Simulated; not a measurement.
Reactions of `C=[C]([AlH2])[SnH3]`.

Computed with an electronic-structure code on PBE0-D4/def2-TZVP structures; ΔE is electronic, products minus reactants. CBS: MP2 limit from def2 TZ/QZ plus the TZ coupled-cluster correction, frozen cores. Functionals use def2-TZVPP. def2 core potentials past Kr. For Se, Sn outer-core shells are correlated without core-valence functions, which leaves a few kJ/mol of doubt a bond. Scalar relativity is left out up to krypton. One conformer a species, not always the lowest.

```json
{"reaction": "`C=[C]([AlH2])[SnH3]` + `OC(F)(F)F` → `FC(F)(F)[O][SnH3]` + `C=[CH][AlH2]`", "r2SCAN-D4 (eV)": "-0.59", "PBE0-D4 (eV)": "-0.50"}
{"reaction": "`C=[C]([AlH2])[SnH3]` + `[SiH3][SeH]` → `[AlH2][Se][SiH3]` + `C=[CH][SnH3]`", "r2SCAN-D4 (eV)": "-1.25", "PBE0-D4 (eV)": "-1.25"}
{"reaction": "`C=[C]([AlH2])[SnH3]` + `O[SiH3]` → `[AlH2][O][SiH3]` + `C=[CH][SnH3]`", "r2SCAN-D4 (eV)": "-1.56", "PBE0-D4 (eV)": "-1.47"}
{"reaction": "`C=[C]([AlH2])[SnH3]` + `[SiH3]O[SiH2][SiH3]` → `[AlH2][SiH]([SiH3])O[SiH3]` + `C=[CH][SnH3]`", "r2SCAN-D4 (eV)": "0.13", "PBE0-D4 (eV)": "0.06"}
{"reaction": "`C=[C]([AlH2])[SnH3]` + `B[SiH2]F` → `F[SiH2][SnH3]` + `B[C](=C)[AlH2]`", "r2SCAN-D4 (eV)": "-0.79", "PBE0-D4 (eV)": "-0.81"}
{"reaction": "`C=[C]([AlH2])[SnH3]` + `C[SeH]` → `C[Se][SnH3]` + `C=[CH][AlH2]`", "r2SCAN-D4 (eV)": "-0.93", "PBE0-D4 (eV)": "-0.93"}
```

Q: Give the CCSD(T)/CBS values in the same order. (Best estimate.)

A: The calculation gave: -0.54, -1.24, -1.54, 0.19, -0.72, -0.90 eV.

Largest T1 diagnostic: 0.013, for `F[SiH2][SnH3]`.

Wall-clock times of runs on species here (6 to 14 atoms): PBE0-D4/def2-TZVPP single point (16 runs), 0.8 to 4.4 s each; r2SCAN-D4/def2-TZVPP single point (16 runs), 1.2 to 7 s each; CCSD(T)/def2-TZVPP single point (16 runs), 5.5 s to 6.6 min each; PBE0-D4/def2-TZVP vibrational analysis (15 runs), 22 s to 3 min each. They ran on 2 to 4 threads of various Arm Neoverse and Intel Xeon processors (where recorded). Some hosts were shared, and the program was a development build.
